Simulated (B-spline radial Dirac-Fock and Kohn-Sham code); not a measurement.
## X-ray emission lines of Pa¹²⁺

System: protactinium as Pa¹²⁺, [Xe] 4f14 5d10 6s1.

These are calculated numbers from an atomic code on a B-spline grid; the model is Dirac-Fock energy differences between relaxed states, corrected for Breit and QED terms. A line energy is the difference of two single-hole energies; the list is a selection of electric-dipole transitions between resolved j subshells. Electron correlation is not included.

```csv
line,energy (eV),wavelength (Å)
K-O3,112407.5,0.11030
K-O2,112356.1,0.11035
Kβ2' (K-N3),111586.3,0.11111
Kβ2'' (K-N2),111368.8,0.11133
Kβ1 (K-M3),108415.4,0.11436
Kβ3 (K-M2),107584.9,0.11524
Kα1 (K-L3),95864.6,0.12933
Kα2 (K-L2),92281.8,0.13435
Lγ4 (L1-O3),20926.5,0.59248
L1-O2,20875.1,0.59393
L2-P1,20302.1,0.61070
Lγ6 (L2-O4),20225.9,0.61300
```
